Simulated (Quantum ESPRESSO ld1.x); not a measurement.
All-electron atom: Ra33+ in [Kr] 4d10 4f9. All-electron calculation, Dirac Kohn-Sham, revPBE, spin-unpolarised, spherical densities, point nucleus; open shells are shared between the two j in proportion to 2j + 1. Program: ld1.x of Quantum ESPRESSO 7.5.

Spin-orbit splittings of the eigenvalues, e(l+1/2) - e(l-1/2), with zeta = 2 splitting/(2l+1) and mean radii in bohr:

shell,occ.,splitting (eV),zeta (eV),<r> j=l-1/2,<r> j=l+1/2
2p,6,3078,2052,0.04919,0.05888
3p,6,704.9,469.9,0.1476,0.1649
3d,10,146.4,58.54,0.1426,0.1477
4p,6,193.4,128.9,0.3327,0.3638
4d,10,37.63,15.05,0.3574,0.3663
4f,9,10.30,2.942,0.3456,0.3495

Timing: the calculation behind this took 0.89 s of wall time on one thread (processor not recorded).
